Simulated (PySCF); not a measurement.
**A single-point calculation**

[Pb(NC)2]2+ (singlet). PySCF 2.14.0, RKS B3LYP, Pb def2-SVP with ECP60, N def2-SVP, C def2-SVP; non-relativistic Hamiltonian with scalar-relativistic core potentials where named; density fitting; no spin-orbit coupling. Purpose: singlet excitations, Tamm-Dancoff B3LYP.

```python
mol = gto.M(atom='''
Pb     0.00000    -0.00000     0.00000
N      0.00000     0.00000     2.42549
C     -0.00000    -0.00000     3.61460
N     -0.00000    -0.00000    -2.42549
C      0.00000     0.00000    -3.61460''',
    basis={'Pb': 'def2-SVP', 'N': 'def2-SVP', 'C': 'def2-SVP'},
    ecp={'Pb': 'def2-SVP'},
    charge=2, spin=0)
mf = dft.RKS(mol, xc='B3LYP')
mf.grids.atom_grid = (50, 194)
mf = mf.density_fit()  # fitting sets: Pb def2-universal-JKFIT, N def2-universal-JKFIT, C def2-universal-JKFIT
mf.conv_tol = 1e-08; mf.max_cycle = 55
mf.kernel(dm0)  # dm0: converged density of the relaxed state
td = mf.TDA(); td.nstates = 8; td.kernel()
```

Run from Python with OMP_NUM_THREADS=2; the lines above give its settings. Where DIIS fails, smearing, a level shift and second-order steps follow.
It took 9.7 s on 2 threads of Arm Neoverse V2, on a shared host, from an already converged density.

(1) Where do the frontier levels lie, over both spins?

(2) What are the Mulliken charges and spins?

(3) Which singlet excitations follow (Tamm-Dancoff, 8 states)?

The geometry was relaxed with PBE (Pb def2-SVP with ECP60, N def2-SVP, C def2-SVP).

Answers

(1) HOMO -19.06 eV, LUMO -18.08 eV. The relaxed reference isn't the lowest spin state tried. The gap is small, and the closed shell wasn't tested for a lower spin-broken solution.

(2) 
```
atom  charge (e)  spin (e)
 Pb1       1.587     0.000
  N2      -0.149     0.000
  C3       0.356     0.000
  N4      -0.149     0.000
  C5       0.356     0.000
```

(3) 
| state | eV | oscillator strength |
| --- | --- | --- |
| 1 | 1.12 | 0.0000 |
| 2 | 1.12 | 0.0000 |
| 3 | 1.20 | 0.0034 |
| 4 | 1.20 | 0.0034 |
| 5 | 3.58 | 0.0000 |
| 6 | 4.01 | 0.0000 |
| 7 | 4.01 | 0.0000 |
| 8 | 4.47 | 0.8090 |
Functionals without range separation put charge-transfer states too low; the basis has no diffuse functions.
